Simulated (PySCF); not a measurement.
Se(F)(Me) (CH3FSe), SMILES C[Se]F. Atoms are numbered in the order given.

```xyz
6

Se     0.4245     0.1148     0.0000
F     -0.9686     1.1917     0.0000
C     -0.5829    -1.5207     0.0000
H      0.1630    -2.3199     0.0000
H     -1.1911    -1.5916    -0.8997
H     -1.1911    -1.5916     0.8997
```

The structure is a stationary point at PBE0-D3(BJ)/def2-TZVP.

Method: ωB97X/def2-TZVPD (PySCF).

Atomic charges (e):

| atom | IAO | meta-Löwdin |
|---|---|---|
| Se1 | 0.56 | 0.52 |
| F2 | -0.50 | -0.48 |
| C3 | -0.56 | -0.45 |
| H4 | 0.17 | 0.14 |
| H5 | 0.17 | 0.13 |
| H6 | 0.17 | 0.13 |
